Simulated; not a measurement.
Results of a calculation; reference values are marked as such.
Bi5+, 78 electrons, occupied as [Xe] 4f14 5d9 6p1 (not the ground configuration).

Code: a radial shooting solver on a logarithmic mesh with Libxc functionals. Model: scalar-relativistic Kohn-Sham, PBEsol, spin-polarised, spherical densities, finite nucleus; open shells are filled with parallel spins first (spin-orbit coupling, left out, can overturn this in heavy ions); Fermi nuclear charge, rms radius 5.5211 fm.

Energy parts (hartree):
part                       energy
total                 -21511.8732
kinetic                24379.4255
electron-nucleus      -53584.5415
Hartree                 8080.0119
exchange-correlation    -386.7692

Orbitals (lengths in bohr, moments of r in powers of bohr; r(max) is where P^2 peaks):
| orbital | occ. | eigenvalue (hartree) | <r^4> | r(max) |
|---|---|---|---|---|
| 1s up | 1 | -3331.301 | 3.333e-07 | 0.009666 |
| 1s down | 1 | -3331.300 | 3.333e-07 | 0.009666 |
| 2s up | 1 | -600.5079 | 0.00004785 | 0.05622 |
| 2s down | 1 | -600.5031 | 0.00004785 | 0.05622 |
| 2p up | 3 | -514.3189 | 0.00003999 | 0.04691 |
| 2p down | 3 | -514.3145 | 0.00003999 | 0.04691 |
| 3s up | 1 | -146.6937 | 0.001713 | 0.1585 |
| 3s down | 1 | -146.6911 | 0.001713 | 0.1585 |
| 3p up | 3 | -122.0559 | 0.001921 | 0.1589 |
| 3p down | 3 | -122.0530 | 0.001920 | 0.1589 |
| 3d up | 5 | -97.23771 | 0.001474 | 0.1294 |
| 3d down | 5 | -97.23369 | 0.001474 | 0.1294 |
| 4s up | 1 | -35.41719 | 0.03707 | 0.3559 |
| 4s down | 1 | -35.41183 | 0.03707 | 0.3559 |
| 4p up | 3 | -27.33850 | 0.04990 | 0.3760 |
| 4p down | 3 | -27.33323 | 0.04988 | 0.3760 |
| 4d up | 5 | -18.08698 | 0.06648 | 0.3815 |
| 4d down | 5 | -18.08087 | 0.06641 | 0.3815 |
| 5s up | 1 | -8.05749 | 0.8391 | 0.7697 |
| 5s down | 1 | -8.03015 | 0.8354 | 0.7692 |
| 4f up | 7 | -7.89696 | 0.1032 | 0.3417 |
| 4f down | 7 | -7.88955 | 0.1027 | 0.3417 |
| 5p up | 3 | -5.76751 | 1.439 | 0.8578 |
| 5p down | 3 | -5.73539 | 1.428 | 0.8571 |
| 5d up | 5 | -3.17584 | 3.858 | 1.019 |
| 5d down | 4 | -3.13521 | 3.787 | 1.017 |
| 6p up | 1 | -1.86520 | 39.37 | 2.027 |
| 6p down | 0 | -1.80298 | 39.61 | 2.027 |

The highest occupied level is 6p up at -50.755 eV. Summed over all electrons, <r^2> = 34.20 bohr^2, which gives a Langevin (diamagnetic) susceptibility term of -27.1 x 10^-6 cm^3/mol. The electron density at the nucleus is 3.208e+06 e/bohr^3 (large components only).

Run time: the run behind this took 0.33 s of wall time on one thread (processor not recorded).
